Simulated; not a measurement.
Start from `[CH3][Al]([I])[CH2]O` and change one atom or group to get `[CH3][Al]([Cl])[I]`.

PBE0-D4/def2-TZVP geometries, multiplicity 1. Each molecule was computed in one conformer, which needn't be the lowest.

Elements past krypton have def2 core potentials.

```csv
property,`[CH3][Al]([I])[CH2]O`
size of the dipole moment (B3LYP/def2-TZVPP) / D,1.85
size of the dipole moment (ωB97M-V/def2-TZVPP) / D,1.89
HOMO energy (B3LYP/def2-TZVPP) / eV,-6.76
LUMO energy (PBE/def2-TZVPP) / eV,-1.88
HOMO–LUMO gap (ωB97M-V/def2-TZVPP) / eV,9.66
HOMO–LUMO gap (PBE/def2-TZVPP) / eV,3.73
```

What does the change do to each property? (Estimate.)

Computed: 
```
                                          property  `[CH3][Al]([Cl])[I]`  shift
  size of the dipole moment (B3LYP/def2-TZVPP) / D                  1.83  -0.02
size of the dipole moment (ωB97M-V/def2-TZVPP) / D                  1.87  -0.02
               HOMO energy (B3LYP/def2-TZVPP) / eV                 -7.55  -0.79
                 LUMO energy (PBE/def2-TZVPP) / eV                 -1.94  -0.06
           HOMO–LUMO gap (ωB97M-V/def2-TZVPP) / eV                 10.41   0.75
               HOMO–LUMO gap (PBE/def2-TZVPP) / eV                  4.73   1.00
```

With PBE0 the HOMO falls by 0.85 eV and the LUMO falls by 0.06 eV, so the gap widens by about 0.79 eV. PBE moves the HOMO by -1.06 eV and ωB97M-V by -0.74 eV. Dipoles are sizes alone; their direction can turn.

B3LYP here is the variant with VWN-RPA as its local correlation; programs differ in this.

Spin–orbit coupling is left out; it splits and shifts lone-pair levels of the heavy atoms by tenths of an eV.

Positive LUMOs are unbound, so they and the gaps depend on the basis.

Wall times of runs on species here (7 to 11 atoms): PBE0-D4/def2-TZVPP single point (2 runs), 3.6 to 3.7 s each on 2 to 4 threads; B97M-V/def2-TZVPP single point, 8 s on 2 threads; wB97M-V/def2-TZVPP single point (2 runs), 12 to 14 s each on 2 to 4 threads; PBE0-D4/def2-TZVP relaxation (2 runs), 23 s to 1.7 min each on 2 to 4 threads; PBE0-D4/def2-TZVP vibrational analysis, 2.1 min on 2 threads. The processor was Intel Xeon Platinum 8259CL (where recorded). Some hosts were shared with other jobs. The program was a development build.
